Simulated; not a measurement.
Question: Charge is removed step by step from the 5p (averaged over the sub-levels emptied) level of Tm+, starting from [Xe] 4f13 6s1. Calculated with a radial shooting solver on a logarithmic mesh with Libxc functionals: Dirac Kohn-Sham, BLYP, spin-unpolarised, spherical densities, point nucleus; open shells are shared between the two j in proportion to 2j + 1. At the starting occupation the eigenvalue is -33.717 eV. Estimate the energy to remove one whole electron from this level, the eigenvalue at the end, and how far E(n) bends from a straight line.

Answer: Delta-SCF 39.982 eV; final eigenvalue -46.456 eV; the deviation from the straight line is -1.594 eV at 0.5 electron removed, the largest on the grid computed. Slater's transition state (half an electron removed) gives 39.930 eV. Integrating minus the eigenvalue over the occupation (Janak's theorem) gives 39.982 eV. The mean slope of the eigenvalue, de/dn, is 12.7 eV per electron.

Run times: 5 timed runs behind this needed 0.17 to 0.19 s of wall time each (median 0.18 s), on one thread (processor not recorded).
